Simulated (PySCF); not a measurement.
# Substituent effects on chemical shifts

Parent skeleton `[CH3:1][O:2][CH:3]([F:4])[SiH2:5][SiH3:6]`; one hydrogen on atom 6 is replaced by X. Hydrogens on one atom are averaged.

- GIAO PBE0/pcSseg-1 shieldings
- geometry: GFN2-xTB
- code: PySCF
- isolated molecule, one averaged value for each set of equivalent atoms, a single conformation, relativity neglected

δ = σ(ref) − σ, references computed at the same level: 13C (σref 186.93), 29Si (σref 349.16), 1H (σref 31.72) against TMS; H2O for 17O (σref 336.08); 19F (σref 170.95) vs CFCl3.

Question: Order these by the shift of H(C3), most shielded first.
A. X = CH2SiH3
B. X = F
C. X = propynyl

Answer: C (5.59 ppm), B (5.71 ppm), A (5.85 ppm).

Question: Order these by the shift of F4, most shielded first.
A. X = cPr
B. X = CH2SiH3
C. X = propynyl
D. X = F

Answer: A (-171.0 ppm), C (-168.6 ppm), B (-166.3 ppm), D (-164.5 ppm).

Unscaled 19F shifts against computed CFCl3 carry errors that often reach 10 to 50 ppm. Experimental scales use liquid or dissolved standards, which lie at an offset from isolated H2O (liquid H2O: subtract about 36 ppm).

Run times: 9 timed runs behind this (PBE0/pcSseg-1 NMR shielding; inputs of 15 to 24 atoms) took 41 to 96 s of wall time each (median 71 s), on one thread of Arm Neoverse N1. The hosts were shared with other jobs, which can slow a run.
